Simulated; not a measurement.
Geometry optimisation, DFT PBE-D3(BJ), scalar-relativistic, plane waves, PAW.

Input:

```yaml
accuracy: low
crystal:
  lattice:
    - [8.621328, 0.0, 0.0]
    - [0.0, 8.621328, 0.0]
    - [0.0, 0.0, 8.621328]
  atoms:
    - { symbol: C, position: [0.6603574, 0.1142376, 0.9809272] }
    - { symbol: C, position: [0.5831604, 0.1199393, 0.8629985] }
    - { symbol: H, position: [0.5155006, 0.1249366, 0.7596392] }
    - { symbol: H, position: [0.7280172, 0.1092403, 1.0842865] }
    - { symbol: C, position: [0.7273433, 0.5204861, 0.6934443] }
    - { symbol: C, position: [0.6543183, 0.5804462, 0.5887006] }
    - { symbol: H, position: [0.5903151, 0.6329985, 0.4968975] }
    - { symbol: H, position: [0.7913465, 0.4679338, 0.7852474] }
    - { symbol: C, position: [0.8957992, 0.8053949, 0.195627] }
    - { symbol: C, position: [0.9676899, 0.8192086, 0.0750451] }
    - { symbol: H, position: [1.0306989, 0.8313157, -0.0306396] }
    - { symbol: H, position: [0.8327902, 0.7932878, 0.3013117] }
    - { symbol: C, position: [0.2148469, 0.7581167, 0.304285] }
    - { symbol: C, position: [0.3473735, 0.718101, 0.2771828] }
    - { symbol: H, position: [0.4635272, 0.683029, 0.2534289] }
    - { symbol: H, position: [0.0986933, 0.7931886, 0.3280389] }
    - { symbol: B, position: [0.225736, 0.2068696, 0.4862403] }
    - { symbol: F, position: [0.3380742, 0.3093341, 0.4665941] }
    - { symbol: F, position: [0.2593695, 0.0579163, 0.4998974] }
    - { symbol: F, position: [0.0797643, 0.2533585, 0.4922294] }
    - { symbol: B, position: [0.3204159, 0.047219, 0.0197813] }
    - { symbol: F, position: [0.3630662, 0.191871, 0.0473777] }
    - { symbol: F, position: [0.4121281, -0.068786, 0.0602356] }
    - { symbol: F, position: [0.1860534, 0.0185719, -0.0482694] }
    - { symbol: B, position: [0.0099603, 0.7137439, 0.6623669] }
    - { symbol: F, position: [-0.1199579, 0.7444674, 0.7377468] }
    - { symbol: F, position: [0.1437058, 0.7667254, 0.7153756] }
    - { symbol: F, position: [0.0061331, 0.630039, 0.5339782] }
    - { symbol: B, position: [0.7168801, 0.02229, 0.4889159] }
    - { symbol: F, position: [0.8096886, 0.1201594, 0.5618062] }
    - { symbol: F, position: [0.7295277, 0.0031071, 0.3373346] }
    - { symbol: F, position: [0.6114241, -0.0563965, 0.5676069] }
    - { symbol: B, position: [0.7488312, 0.4045513, 0.2854061] }
    - { symbol: F, position: [0.7131248, 0.2988721, 0.3905811] }
    - { symbol: F, position: [0.6887245, 0.5452859, 0.294668] }
    - { symbol: F, position: [0.8446444, 0.3694959, 0.1709693] }
    - { symbol: B, position: [0.3235539, 0.4738011, 0.77544] }
    - { symbol: F, position: [0.38407, 0.5189502, 0.6420077] }
    - { symbol: F, position: [0.3068098, 0.5743597, 0.8899494] }
    - { symbol: F, position: [0.2797821, 0.3280932, 0.7943628] }
basis:
  ecutwfc: 420.0
kpoints:
  mp_grid: { grid: [1, 1, 1] }
hamiltonian:
  xc: pbe
  dispersion: d3bj
scf:
  occupations: { method: fermi_dirac, width: 0.05 }
  lower_state_search: "off"
relax:
  f_tol: 0.3
  max_steps: 15
  adjacent_minimum: "off"
```

Command:

```bash
$ dft run input.yaml --threads 1 --pin off --max-ram 3072MiB --backend cpu --events-out ev --progress --plain --runs-dir out
```

**Question.** Where does it end, and by what steps?

**Answer.** It did not converge within its limit. Limits of this set-up: coarse k mesh, low accuracy level. After 14 steps the energy has fallen by 3.033 eV; F35 moved furthest, 1.84 Å.

```
step  energy less start (eV)  largest force component (eV/Å)  accepted
   0                  0.0000                           1.421       yes
   1                 -0.8462                           1.033       yes
   2                 -1.3850                           1.219       yes
   3                 -1.6484                           1.773       yes
   4                 -1.9055                           1.285       yes
   5                 -2.0745                           0.803       yes
   6                 -2.2517                           0.388       yes
   7                 -2.4095                           0.578       yes
   8                 -2.5415                           0.715       yes
   9                 -2.5600                           1.065       yes
  10                 -2.7659                           0.741       yes
  11                 -2.8406                           0.602       yes
  12                 -2.9212                           0.553       yes
  13                 -2.9759                           0.553       yes
  14                 -3.0327                           0.557       yes
```

```xyz
40
Lattice="8.6213 0.0000 0.0000 0.0000 8.6213 0.0000 0.0000 0.0000 8.6213" Properties=species:S:1:pos:R:3
C 6.316 0.991 8.431
C 5.481 1.736 7.955
H 4.737 2.373 7.500
H 7.035 0.281 8.828
C 5.977 4.233 5.822
C 5.132 4.718 5.104
H 4.374 5.147 4.466
H 6.722 3.794 6.458
C 7.756 6.884 1.408
C 8.736 7.185 0.762
H 9.600 7.450 0.179
H 6.882 6.624 1.978
C 2.440 6.043 2.967
C 3.244 5.395 2.335
H 3.946 4.839 1.741
H 1.708 6.622 3.500
B 1.589 2.016 4.003
F 2.835 2.416 3.818
F 1.323 0.718 4.081
F 0.608 2.902 4.157
B 3.753 -0.362 0.523
F 3.547 0.398 1.592
F 4.684 -1.313 0.518
F 2.950 -0.214 -0.529
B -0.494 7.169 5.722
F -1.660 7.398 6.319
F 0.640 7.478 6.335
F -0.461 6.674 4.495
B 5.435 0.310 4.539
F 6.456 1.113 4.801
F 5.522 -0.557 3.531
F 4.355 0.325 5.298
B 6.618 3.202 1.461
F 5.882 2.615 2.397
F 6.111 4.226 0.767
F 7.911 2.915 1.370
B 2.586 4.307 6.918
F 1.921 4.956 5.957
F 3.175 4.943 7.916
F 2.599 2.971 6.910
```

Time of the run: 56 s on 1 thread of Intel(R) Xeon(R) Platinum 8488C (Sapphire Rapids), on a shared host, peak memory 0.66 GiB.
